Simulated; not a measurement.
The numbers below are computed, except where a source is named.
All-electron atom: Ce9+ in [Kr] 4d10 5s1 5p2 (not the ground configuration).

Level of theory: scalar-relativistic Kohn-Sham, LDA (Slater exchange, Perdew-Wang correlation), spin-polarised, spherical densities, finite nucleus; open shells are filled with parallel spins first (spin-orbit coupling, left out, can overturn this in heavy ions); Fermi nuclear charge, rms radius 4.8771 fm (a radial shooting solver on a logarithmic mesh with Libxc functionals).

Energy parts (eV):
part                      energy
total                 -240347.42
kinetic                254694.01
electron-nucleus      -575781.53
Hartree                 86131.06
exchange-correlation    -5390.95

Orbitals (lengths in bohr, moments of r in powers of bohr; <r^-3> diverges for s and p1/2; r(max) is where P^2 peaks):
| orbital | occ. | eigenvalue (eV) | <r^-3> | <r> | r(max) | <1/r> |
|---|---|---|---|---|---|---|
| 1s up | 1 | -40361.66 | - | 0.02459 | 0.01576 | 63.28 |
| 1s down | 1 | -40361.30 | - | 0.02459 | 0.01576 | 63.28 |
| 2s up | 1 | -6577.540 | - | 0.1053 | 0.08915 | 14.59 |
| 2s down | 1 | -6577.329 | - | 0.1053 | 0.08915 | 14.59 |
| 2p up | 3 | -5908.498 | 7965 | 0.09240 | 0.07169 | 13.82 |
| 2p down | 3 | -5908.235 | 7965 | 0.09240 | 0.07169 | 13.82 |
| 3s up | 1 | -1522.263 | - | 0.2790 | 0.2549 | 5.294 |
| 3s down | 1 | -1521.958 | - | 0.2790 | 0.2549 | 5.294 |
| 3p up | 3 | -1309.373 | 1594 | 0.2769 | 0.2494 | 5.016 |
| 3p down | 3 | -1309.050 | 1594 | 0.2769 | 0.2494 | 5.016 |
| 3d up | 5 | -1005.980 | 218.7 | 0.2536 | 0.2051 | 4.760 |
| 3d down | 5 | -1005.677 | 218.7 | 0.2536 | 0.2051 | 4.760 |
| 4s up | 1 | -411.9551 | - | 0.6334 | 0.5912 | 2.230 |
| 4s down | 1 | -411.3119 | - | 0.6328 | 0.5912 | 2.231 |
| 4p up | 3 | -341.8004 | 353.4 | 0.6685 | 0.6163 | 2.063 |
| 4p down | 3 | -341.0723 | 354.3 | 0.6672 | 0.6163 | 2.066 |
| 4d up | 5 | -240.4689 | 40.65 | 0.7277 | 0.6462 | 1.817 |
| 4d down | 5 | -239.4927 | 40.98 | 0.7241 | 0.6458 | 1.824 |
| 5s up | 1 | -155.2916 | - | 1.349 | 1.287 | 0.9981 |
| 5s down | 0 | -151.0621 | - | 1.344 | 1.278 | 1.005 |
| 5p up | 2 | -133.2734 | 81.98 | 1.463 | 1.395 | 0.9127 |
| 5p down | 0 | -128.9215 | 82.44 | 1.464 | 1.388 | 0.9136 |

The highest occupied level is 5p up at -133.27 eV. The configuration is held as typed, so some empty levels lie below it. The electron density at the nucleus is 3.96e+05 e/bohr^3 (large components only). Summed over all electrons, <r^2> = 18.37 bohr^2, which gives a Langevin (diamagnetic) susceptibility term of -14.5 x 10^-6 cm^3/mol. The spin density at the nucleus is 237.9 e/bohr^3 (1s -0.1, 2s 0.4, 3s -0.1, 4s -0.9, 5s 238.5). Spin moment in Bohr magnetons: 3. The density falls to 0.001 e/bohr^3 at r = 2.70 bohr.

The calculation behind this took 0.53 s of wall time on one thread (processor not recorded).
